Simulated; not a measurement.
Reactions of `F[SiH](F)C=C[SiH3]`.

Gas-phase electronic energies from the program, PBE0-D4/def2-TZVP geometries. CCSD(T)/CBS adds triple-zeta CCSD(T) − MP2 to the extrapolated MP2 energy (def2 sets, frozen cores). This one scheme is used for every species. Double bonds are as drawn, so ΔE can hold a change between cis and trans. Each species was taken in one conformer, which may not be the lowest.

**Question.** Order these by ΔE at CCSD(T)/CBS, lowest first. (An estimate is asked.)
A. `F[SiH](F)/C=C\[SiH3]` → `C=C[SiH](F)F` + `[SiH2]`
B. `F[SiH](F)/C=C\[SiH3]` + `OCS` → `[SiH3]OCS` + `C=C[SiH](F)F`
C. `F[SiH](F)/C=C\[SiH3]` → `C=C[Si](F)(F)[SiH3]`
D. `F[SiH](F)/C=C\[SiH3]` + `[SiH3][SiH2][SiH3]` → `[SiH3][SiH2][SiH2][SiH3]` + `C=C[SiH](F)F`
E. `F[SiH](F)/C=C\[SiH3]` + `N[SiH](O)O` → `O[SiH](O)N[SiH](F)F` + `C=C[SiH3]`
F. `F[SiH](F)/C=C\[SiH3]` + H₂S → `F[SiH](F)S` + `C=C[SiH3]`
G. `F[SiH](F)/C=C\[SiH3]` → `F[Si]F` + `C=C[SiH3]`
H. `F[SiH](F)/C=C\[SiH3]` + H₂ → `C=C[SiH](F)F` + SiH₄

**Answer.** B (-1.02 eV), E (-0.89 eV), F (-0.63 eV), H (-0.32 eV), D (-0.21 eV), C (0.00 eV), G (+1.49 eV), A (+2.33 eV).

Largest T1 diagnostic: 0.015, for `F[Si]F`.

Wall times of runs on species here: PBE0-D4/def2-TZVP vibrational analysis (13 runs), 0.15 s to 3.5 min each. They ran on 2 to 4 threads of various AMD EPYC, Arm Neoverse and Intel Xeon processors (where recorded). Some shared hosts; development build.
